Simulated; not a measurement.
The numbers below are computed, except where a source is named.
The dysprosium ion Dy2+, configuration [Xe] 4f9 5d1 (not the ground configuration). Level of theory: Dirac Kohn-Sham, exchange-only LDA, spin-unpolarised, spherical densities, point nucleus; open shells fill j = l - 1/2 first (a radial shooting solver on a logarithmic mesh with Libxc functionals).

X-ray form factor f0, the Fourier transform of the density (f0(0) = 64):

| sin(theta)/lambda (1/angstrom) | f0 (electrons) |
|---|---|
| 0.05 | 63.250 |
| 0.1 | 61.180 |
| 0.15 | 58.216 |
| 0.2 | 54.806 |
| 0.25 | 51.302 |
| 0.3 | 47.924 |
| 0.4 | 41.934 |
| 0.5 | 37.007 |
| 0.6 | 32.905 |
| 0.8 | 26.424 |
| 1 | 21.793 |
| 1.25 | 18.060 |
| 1.5 | 15.679 |
| 2 | 12.133 |

Time and hardware: the run behind this needed 0.19 s on one thread (processor not recorded).
